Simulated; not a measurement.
One start relaxed at several levels (unnamed code in def2-TZVP; correlated levels with the program's default frozen cores; the program runs unrestricted): TiH2, multiplicity 3.

```xyz
3

Ti    -0.0170    -0.0179    -0.3615
H      1.8452     0.0361     0.1437
H     -1.8282    -0.0182     0.2178
```
Charge 0, spin multiplicity 3.

CCSD(T) started from a stationary point reached with PBE0/def2-TZVP. Bonds are judged by distance (1.2 times the sum of covalent radii, 1.32 for bridging hydrogen, 1.5 where pieces are held stiffly; atoms across a flat four-ring of two O, N, S or halogen bridges, and doubly bridged s-block atoms, are not joined).

The multiplicity alone is fixed; the levels may sit in different spatial states.

```json
[
 {"level": "PBE", "first stationary point": "minimum", "lowering from it (kcal/mol)": "0.0", "final structure": "same bonds, bent, 118°", "point group": "C2v", "Ti–H bonds (Å)": "1.747", "lowest mode (cm⁻¹)": "594", "rough cost (core-s, shared machine)": "40"},
 {"level": "r2SCAN", "first stationary point": "minimum", "lowering from it (kcal/mol)": "0.0", "final structure": "same bonds, bent, 120°", "point group": "C2v", "Ti–H bonds (Å)": "1.749", "lowest mode (cm⁻¹)": "590", "rough cost (core-s, shared machine)": "100"},
 {"level": "B3LYP (VWN5)", "first stationary point": "minimum", "lowering from it (kcal/mol)": "0.0", "final structure": "same bonds, bent, 122°", "point group": "C2v", "Ti–H bonds (Å)": "1.758", "lowest mode (cm⁻¹)": "578", "rough cost (core-s, shared machine)": "50"},
 {"level": "PBE0", "first stationary point": "minimum", "lowering from it (kcal/mol)": "0.0", "final structure": "same bonds, bent, 122°", "point group": "C2v", "Ti–H bonds (Å)": "1.757", "lowest mode (cm⁻¹)": "570", "rough cost (core-s, shared machine)": "50"},
 {"level": "CCSD(T)", "first stationary point": "minimum", "lowering from it (kcal/mol)": "0.0", "final structure": "same bonds, bent, 132°", "point group": "C2v", "Ti–H bonds (Å)": "1.768", "lowest mode (cm⁻¹)": "495", "rough cost (core-s, shared machine)": "200 (from a pre-relaxed start)"}
]
```

No other multiplicity that converged ends lower.
PBE, B3LYP (VWN5), PBE0: At the end point <S²> = 2.02.
r2SCAN: At the end point <S²> = 2.03.
CCSD(T): At the end point <S²> of the reference = 2.02.
CCSD(T): Frozen core orbitals: 5, fewer than the noble-gas cores hold.
